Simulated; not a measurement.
Coupled-cluster diagnostics for (LiOMe)2 ring (C₂H₆Li₂O₂).

Geometry of the singlet (r2SCAN-D4/def2-SVP):

```xyz
12

Li   -0.564   -0.927   -0.310
O     0.561    0.074   -1.249
C     1.124    0.148   -2.505
Li    0.563    0.928    0.310
O    -0.561   -0.074    1.249
C    -1.124   -0.148    2.506
H     0.744    1.006   -3.109
H     0.934   -0.759   -3.126
H     2.233    0.264   -2.484
H    -0.743   -1.006    3.109
H    -2.233   -0.265    2.485
H    -0.935    0.759    3.126
```

Correlated methods freeze 4 core orbitals; core or outer-core shells of Li are correlated, in sets that lack core-valence functions.

(1) Estimate the CCSD(T) correlation energy, the shares of MP2 and (T), T1 and the reference's ⟨S²⟩ for: charge 0, singlet, own geometry in def2-TZVP; and the rough time on 4 threads of Arm Neoverse V1 on a shared host.

## Answers

(1) 
```tsv
state	basis	correlation (eV)	MP2 share (%)	(T) share (%)	T1	⟨S²⟩ (pure)	wall time
charge 0, singlet, own geometry	def2-TZVP	-26.752	92.8	3.1	0.011	0.00 (0.00)	59 s
```
Customary marks for T1 are 0.02 (closed shells), 0.045 (open shells) and about 0.05 (3d metals). T1 stays under 0.02 throughout.
